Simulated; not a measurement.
A set of 12 reactions (isomerisation), with CCSD(T)/CBS values in kJ/mol:

```csv
reaction,ΔE
`CC(C)=C[SiH3]` → `C/C=C/[SiH2]C`,-33.1
`CC(F)C[SiH3]` → `CC([SiH3])CF`,22.5
`F[SiH]1C[S][GeH2]1` → `F[Si]1([GeH3])CS1`,37.0
`CC(F)C[SiH3]` → `CC[SiH](C)F`,-248.2
`[CH3][Ga]1[BH]O[CH2]1` → `[BH]1CO[CH2][GaH]1`,173.3
`FC1(S)CCO1` → `CSC1(F)CO1`,36.1
`C[CH2][Al]([CH3])[CH3]` → `CC[CH2][AlH][CH3]`,40.3
`C=[C](C)[GeH3]` → `C=C[CH2][GeH3]`,0.5
`[SiH3]COCS` → `CO[SiH](C)S`,-301.3
`COC(=O)CC=O` → `O=COCC1CO1`,105.6
`BCC(C)F` → `BC(C)(C)F`,13.2
`OC1=CCC1` → `C/C=C\C=O`,-62.9
```

Calculated with an electronic-structure code (gas phase, PBE0-D4/def2-TZVP geometries, no zero-point term in ΔE). CCSD(T)/CBS adds triple-zeta CCSD(T) − MP2 to the extrapolated MP2 energy (def2 sets, frozen cores). Double bonds are as drawn, so ΔE can hold a change between cis and trans. Functionals use def2-TZVPP. B3LYP here is the variant with VWN-RPA as its local correlation; programs differ in this. For Ga, Ge outer-core shells are correlated without core-valence functions, which leaves a few kJ/mol of doubt a bond. Scalar relativity is left out up to krypton. Each species was taken in one conformer, which may not be the lowest. Close contacts that the SMILES don't draw, and that count in the energies: S···Si 2.75 Å in `F[SiH]1C[S][GeH2]1`; H···B 1.39 Å in `[BH]1CO[CH2][GaH]1`.

Give the mean, mean absolute and largest difference (level minus CCSD(T)/CBS, kJ/mol) for: ωB97X-V, ωB97M-V, B2PLYP, PBE, r2SCAN, PBE0, B3LYP, MP2/def2-TZVPP, SCS-MP2/def2-TZVPP, CCSD(T)/def2-TZVPP, HF/def2-QZVPP, SCS-MP2/def2-QZVPP, MP2/CBS(def2), CCSD/CBS(def2). (Estimate.)

The program gave:
```csv
level,mean,mean absolute,largest
ωB97X-V,0.6,4.2,11.8
ωB97M-V,0.1,2.1,-9.8
B2PLYP,-0.6,3.7,-14.6
PBE,-0.2,7.5,-23.9
r2SCAN,-2.7,4.8,-20.8
PBE0,0.3,5.8,-18.9
B3LYP,-0.3,6.5,-20.5
MP2/def2-TZVPP,-0.9,2.8,-6.5
SCS-MP2/def2-TZVPP,0.2,2.0,8.0
CCSD(T)/def2-TZVPP,0.7,2.2,5.9
HF/def2-QZVPP,0.8,8.2,-28.0
SCS-MP2/def2-QZVPP,-0.4,2.1,8.6
MP2/CBS(def2),-1.7,4.3,-12.3
CCSD/CBS(def2),0.2,1.2,3.8
```

The largest T1 diagnostic in the set is 0.015, for `[BH]1CO[CH2][GaH]1` (customary mark 0.02).

CCSD(T)/CBS is a level of theory with its own doubt, and the functionals carry their triple-zeta basis error, so these figures describe this set and don't rank the functionals.

Wall times of runs on species here (10 to 16 atoms): PBE0-D4/def2-TZVPP single point (23 runs), 1.3 to 8 s each on 2 to 4 threads, plus one NVIDIA H100 GPU for 2 of the runs; B97M-V/def2-TZVPP single point (20 runs), 3 to 15 s each on 4 threads; PBE0-D4/def2-TZVP relaxation (23 runs), 8 s to 1.8 min each on 2 to 4 threads, plus one NVIDIA H100 GPU for 2 of the runs; CCSD(T)/def2-TZVPP single point (23 runs), 9 s to 31 min each on 2 to 4 threads, plus one NVIDIA H100 GPU for 2 of the runs. They ran on various AMD EPYC, Arm Neoverse and Intel Xeon processors. The hosts and some GPUs were shared with other jobs. The program was a development build.
